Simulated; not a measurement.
Program: an electronic-structure code.

Input file:

```yaml
crystal:
  periodic: [false, false, false]
  atoms:
    - { symbol: B, position_ang: [-0.543936, -2.479202, -0.706589] }
    - { symbol: S, position_ang: [-0.070355, -0.952124, -1.555647] }
    - { symbol: C, position_ang: [0.727452, 0.190994, -0.15563] }
    - { symbol: C, position_ang: [1.893214, 0.964847, -0.767072] }
    - { symbol: B, position_ang: [-0.591698, 0.976321, 0.198313] }
    - { symbol: C, position_ang: [-1.525408, 0.611087, 1.403315] }
    - { symbol: H, position_ang: [-0.352438, -2.618468, 0.458458] }
    - { symbol: H, position_ang: [-1.034356, -3.321979, -1.385606] }
    - { symbol: H, position_ang: [1.063996, -0.513678, 0.610757] }
    - { symbol: H, position_ang: [2.32963, 1.625206, -0.0058] }
    - { symbol: H, position_ang: [2.685379, 0.30106, -1.130218] }
    - { symbol: H, position_ang: [1.559777, 1.593587, -1.599166] }
    - { symbol: H, position_ang: [-0.86885, 1.910653, -0.502657] }
    - { symbol: H, position_ang: [-1.395866, 1.394795, 2.170912] }
    - { symbol: H, position_ang: [-1.311029, -0.352148, 1.879692] }
    - { symbol: H, position_ang: [-2.588413, 0.646449, 1.131139] }
basis:
  gaussian: { orbitals: "6-31G" }
hamiltonian:
  xc: b3lyp
md:
  timestep: 2.0
  n_steps: 25
  ensemble: nvt_langevin
  initial_velocities: maxwell_boltzmann
  seed: 549755
scf:
  lower_state_search: "off"
```

Launched with:

```bash
$ dft run input.yaml --threads 1 --pin off --max-ram 2048MiB --backend cpu --events-out ev --progress --plain --runs-dir out
```

Question: What does the program answer?

Answer: The input was rejected before any iteration.

```
Error: invalid value for `md.temperature`: is required — the nvt_* ensembles, npt_langevin and the maxwell_boltzmann velocity draw need a target temperature in K
```

The B3LYP/6-31G dynamics run behind this (16 atoms in its input) lasted 0.02 s of wall time on one thread of Arm Neoverse V2. The host was shared with other jobs. The program was a development build.
